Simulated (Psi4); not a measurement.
**MP2, SCS-MP2 and SOS-MP2 from spin components**

System: C2H5AlO2, singlet, at a GFN2-xTB geometry (such geometries of metal compounds can be far from the true shape). Level: MP2/cc-pV(D+d)Z (Psi4). Sums are taken with unrounded values, so a last digit can differ.

Here is a job for Psi4.
```
memory 2 GB

molecule {
0 1
Al    0.52753011    0.16705693    1.92334490
H    -0.56636544    0.32922842    2.98020618
H     2.01928270    0.14215707    2.26127922
O     0.08220117    0.01827399    0.32857631
C    -0.28448597   -0.25146501   -0.93725703
C    -0.31925625    0.96922677   -1.81570220
O    -0.54655055   -1.36311059   -1.28735258
H    -0.61823370    0.69168644   -2.82200944
H     0.66744610    1.42780474   -1.83230714
H    -1.02277276    1.68950534   -1.40268677
}

set {
  basis cc-pv(d+d)z
  freeze_core true
}

energy('mp2')
print_variables()
```

It gave an SCF energy of -470.368450 Eh, a same-spin correlation energy of -0.172292 Eh and an opposite-spin one of -0.520721 Eh.

### Question
Work out the MP2, SCS-MP2 (6/5 and 1/3) and SOS-MP2 (1.3 and 0) correlation and total energies.

### Answer
MP2: -0.520721 + (-0.172292) = -0.693012 Eh, total -471.061463 Eh, as the program printed. SCS-MP2: 1.2 × (-0.520721) + (-0.172292)/3 = -0.682295 Eh, total -471.050746 Eh. SOS-MP2: 1.3 × (-0.520721) = -0.676937 Eh, total -471.045387 Eh. Opposite spins carry 75 % of the MP2 correlation; same-spin pairs are already kept apart by exchange.
